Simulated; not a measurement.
Reactions of `[F][InH][CH]([SiH3])Cl`.

Program: an electronic-structure code. Geometries: PBE0-D4/def2-TZVP. ΔE: electronic, gas phase. CBS: MP2 limit from def2 TZ/QZ plus the TZ coupled-cluster correction, frozen cores. This one scheme is used for every species, atoms too. For atomizations the MP2-based limit and the directly extrapolated one differ by several kJ/mol either way, and by 10 to 25 for some Ge, Se and Sn compounds, so smaller differences from it don't rank the levels. Functionals use def2-TZVPP. Open shells (•) are unrestricted, without spin–orbit coupling. Spin–orbit coupling would lower the free atoms: a little for C, Cl, F, Si; strongly for In. def2 core potentials past Kr. For Br, I, In outer-core shells are correlated without core-valence functions, so the limit isn't a true one: a few kJ/mol of doubt a bond, and 10 to 20 or more in all where bonds break to atoms. Scalar relativity is left out up to krypton. Each species was taken in one conformer, which may not be the lowest. Close contacts that the SMILES don't draw, and that count in the energies: In···Cl 2.92 Å in `[SiH3][CH](Cl)[InH2]`.

```csv
reaction,B2PLYP (kcal/mol),r2SCAN-D4 (kcal/mol),ωB97M-V (kcal/mol),MP2/CBS(def2) (kcal/mol),CCSD(T)/CBS(def2) (kcal/mol)
`[F][InH][CH]([SiH3])Cl` + HI → `[SiH3]C(Cl)I` + `[F][InH2]`,9.5,9.7,9.7,9.3,10.0
`[F][InH][CH]([SiH3])Cl` → C• + Cl• + F• + 5 H• + In• + Si•,693.0,708.8,709.3,720.5,711.8
`[F][InH][CH]([SiH3])Cl` + H₂ → `[SiH3][CH](Cl)[InH2]` + H–F,14.1,14.9,12.8,14.0,13.0
`[F][InH][CH]([SiH3])Cl` + HBr → `[SiH3]C(Cl)Br` + `[F][InH2]`,11.9,12.1,11.8,14.2,13.9
```

Largest T1 diagnostic: 0.016, for `[F][InH2]`.

Wall times of runs on species here (2 to 10 atoms): PBE0-D4/def2-TZVPP single point (9 runs), 0.05 to 3.6 s each; B97M-V/def2-TZVPP single point (8 runs), 0.15 to 19 s each; CCSD(T)/def2-TZVPP single point (9 runs), 0.1 s to 3 min each; PBE0-D4/def2-TZVP vibrational analysis (8 runs), 0.15 s to 3.9 min each. They ran on 2 to 4 threads of various AMD EPYC, Arm Neoverse and Intel Xeon processors (where recorded). Some hosts were shared, so the times are rough. The program was a development build.
